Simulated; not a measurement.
Ac, 89 electrons, occupied as [Rn] 7s2 7p1 (not the ground configuration).

All-electron calculation, Dirac Kohn-Sham, BLYP, spin-unpolarised, spherical densities, point nucleus; open shells fill j = l - 1/2 first. Program: a radial shooting solver on a logarithmic mesh with Libxc functionals.

Energy parts (hartree):
total: -25787.2897
kinetic: 31106.4494
electron-nucleus: -66123.1268
Hartree: 9681.1090
exchange-correlation: -451.7214

Orbitals (lengths in bohr, moments of r in powers of bohr; <r^-3> diverges for s and p1/2):
orbital  occ.  eigenvalue (hartree)       <r^4>  <r^-3>   <1/r>  small-component weight
1s1/2       2             -3928.571   2.327e-07       -   116.1                1.18e-01
2s1/2       2             -724.4983  0.00003213       -   29.12                2.77e-02
2p1/2       2             -697.7176  0.00001858       -   29.01                2.78e-02
2p3/2       4             -578.1995  0.00003334   31340   21.93                2.38e-02
3s1/2       2             -180.6572    0.001147       -   10.62                9.44e-03
3p1/2       2             -168.5314   0.0009796       -   10.52                9.39e-03
3p3/2       4             -141.2398    0.001502    7660   8.649                8.21e-03
3d3/2       4             -121.8616   0.0009601    1358   8.552                8.11e-03
3d5/2       6             -116.2344    0.001087    1065   8.163                7.81e-03
4s1/2       2             -44.91252     0.02378       -   4.541                3.37e-03
4p1/2       2             -39.51433     0.02448       -   4.428                3.27e-03
4p3/2       4             -32.52239     0.03632    1980   3.784                2.82e-03
4d3/2       4             -23.87289     0.03910   326.3   3.600                2.61e-03
4d5/2       6             -22.57765     0.04371   249.2   3.464                2.50e-03
4f5/2       6             -11.24203     0.05061   59.82   3.180                2.16e-03
4f7/2       8             -10.91585     0.05349   56.21   3.129                2.11e-03
5s1/2       2              -9.67500      0.4594       -   1.984                1.04e-03
5p1/2       2              -7.64513      0.5669       -   1.869                9.46e-04
5p3/2       4              -6.07475      0.8532   442.4   1.634                7.97e-04
5d3/2       4              -3.12471       1.581   58.21   1.402                6.11e-04
5d5/2       6              -2.89780       1.792   43.84   1.352                5.78e-04
6s1/2       2              -1.54708       11.71       -  0.8275                2.44e-04
6p1/2       2              -0.98271       19.74       -  0.7272                1.92e-04
6p3/2       4              -0.73210       32.60   68.40  0.6328                1.51e-04
7s1/2       2              -0.17149       579.4       -  0.3027                3.62e-05
7p1/2       1              -0.07437        1765       -  0.2325                2.08e-05
7p3/2       0              -0.05254        3180   5.824  0.2006                1.56e-05

The highest occupied level is 7p1/2 at -2.024 eV. Summed over all electrons, <r^2> = 125.5 bohr^2, which gives a Langevin (diamagnetic) susceptibility term of -99.4 x 10^-6 cm^3/mol. The density falls to 0.001 e/bohr^3 at r = 5.77 bohr.

Cost: the run behind this took 0.25 s (wall time) on one thread (processor not recorded).
